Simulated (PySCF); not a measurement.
Results of a calculation; reference values are marked as such.
**CH9GeO2Si2**

CH9GeO2Si2 is a small molecule (built as: Si site whose three back bonds go to OSiH3, CH3, OGeH3), neutral, doublet. The structure, one conformer, was relaxed in the gas phase by PBE0-D3(BJ)/def2-SVP. No frequency run checks that it is a minimum.

SMILES: C[Si](O[SiH3])[O][GeH3]

```xyz
15

Si   -0.597   -0.150   -1.067
O     0.425   -1.072   -0.116
Si    1.998   -1.385    0.297
C    -2.159   -1.139   -1.365
O    -1.013    1.222   -0.230
Ge   -0.142    2.230    0.957
H     2.872   -1.404   -0.916
H     2.059   -2.712    0.974
H     2.504   -0.334    1.232
H    -1.957   -2.023   -1.986
H    -2.560   -1.469   -0.393
H    -2.912   -0.514   -1.867
H    -0.954    3.527    1.078
H     1.278    2.506    0.426
H    -0.082    1.477    2.297
```
Atom numbers follow the order of the file, from 1.

EPR values by unrestricted B3LYP, IGLO-III on C O Si, def2-TZVP-core on Ge, pcH-1 on H (-core: s and p functions uncontracted, three tight s functions added).

**Question.** Predict g and the largest hyperfine couplings. Where does the spin sit?

**Answer.** g = 2.0005, 2.0020, 2.0024. The spin sits on Si1 (79 %, bonded to 1 C + 2 O) by Mulliken populations.
| atom | isotope | isotropic (MHz) | dipolar, principal values (MHz) |
| --- | --- | --- | --- |
| Si1 | 29Si | -742.0 | -125.6, 62.2, 63.4 |
| C4 | 13C | 105.9 | -10.2, -9.5, 19.7 |
| O5 | 17O | -40.0 | -25.9, 12.3, 13.6 |
| O2 | 17O | -31.4 | -23.9, 11.4, 12.4 |
| H11 | 1H | 33.4 | -5.8, -0.7, 6.5 |
| H12 | 1H | -7.8 | -6.4, -2.6, 8.9 |

**Question.** How do the isotropic couplings move with BHandHLYP?

**Answer.** Si1 -742.0 to -775.1 MHz, C4 105.9 to 105.0 MHz, O5 -40.0 to -43.3 MHz, O2 -31.4 to -34.9 MHz.

Hyperfine couplings lack scalar relativity, which matters from Cu on.

Cost: two timed runs behind this (inputs of 15 atoms) needed 2.6 min of wall time each, on one thread of AMD EPYC 9R45. The hosts were shared with other jobs.
